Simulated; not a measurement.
Q: Ra3+, 85 electrons, occupied as [Hg] 6p5. Method: Dirac Kohn-Sham, PBE, spin-unpolarised, spherical densities, finite nucleus; open shells are shared between the two j in proportion to 2j + 1; Fermi nuclear charge, rms radius 5.7211 fm; computed with a radial shooting solver on a logarithmic mesh with Libxc functionals. Some entries of the table are withheld. Estimate them.

| orbital | occ. | eigenvalue (eV) | <r^2> (bohr^2) | <1/r> (bohr^-1) |
|---|---|---|---|---|
| 1s1/2 | 2 | -103925.0 | 0.0002965 | 113.4 |
| 2s1/2 | 2 | -19101.21 | 0.004399 | 28.42 |
| 2p1/2 | 2 | -18406.38 | 0.003056 | 28.39 |
| 2p3/2 | 4 | -15331.41 | 0.004227 | 21.65 |
| 3s1/2 | 2 | -4755.819 | 0.02844 | 10.38 |
| 3p1/2 | 2 | -4437.266 | 0.02565 | (1) |
| 3p3/2 | 4 | -3737.338 | 0.03185 | (2) |
| 3d3/2 | 4 | (3) | 0.02404 | 8.426 |
| 3d5/2 | 6 | (4) | 0.02571 | 8.052 |
| 4s1/2 | 2 | -1185.032 | 0.1335 | 4.438 |
| 4p1/2 | 2 | -1042.948 | 0.1340 | (5) |
| 4p3/2 | 4 | -864.7667 | 0.1628 | (6) |
| 4d3/2 | 4 | -634.7184 | 0.1647 | 3.533 |
| 4d5/2 | 6 | -601.6122 | 0.1741 | 3.402 |
| 4f5/2 | 6 | (7) | 0.1748 | (8) |
| 4f7/2 | 8 | (9) | 0.1798 | (10) |
| 5s1/2 | 2 | -265.5893 | 0.6000 | 1.927 |
| 5p1/2 | 2 | -212.6689 | 0.6625 | (11) |
| 5p3/2 | 4 | -173.5649 | 0.8093 | (12) |
| 5d3/2 | 4 | -96.5050 | 1.086 | 1.354 |
| 5d5/2 | 6 | -90.9317 | 1.155 | 1.307 |
| 6s1/2 | 2 | -58.0872 | 3.033 | 0.7982 |
| 6p1/2 | 1.66667 | -43.5859 | 3.825 | 0.7041 |
| 6p3/2 | 3.33333 | -37.3448 | 4.728 | 0.6226 |

A: 
(1) 3p1/2 <1/r> (bohr^-1): 10.30
(2) 3p3/2 <1/r> (bohr^-1): 8.523
(3) 3d3/2 eigenvalue (eV): -3219.457
(4) 3d5/2 eigenvalue (eV): -3074.288
(5) 4p1/2 <1/r> (bohr^-1): 4.331
(6) 4p3/2 <1/r> (bohr^-1): 3.719
(7) 4f5/2 eigenvalue (eV): -300.5195
(8) 4f5/2 <1/r> (bohr^-1): 3.112
(9) 4f7/2 eigenvalue (eV): -292.2876
(10) 4f7/2 <1/r> (bohr^-1): 3.063
(11) 5p1/2 <1/r> (bohr^-1): 1.813
(12) 5p3/2 <1/r> (bohr^-1): 1.590

Run time: the run behind this took 0.17 s (wall time) on one thread (processor not recorded).
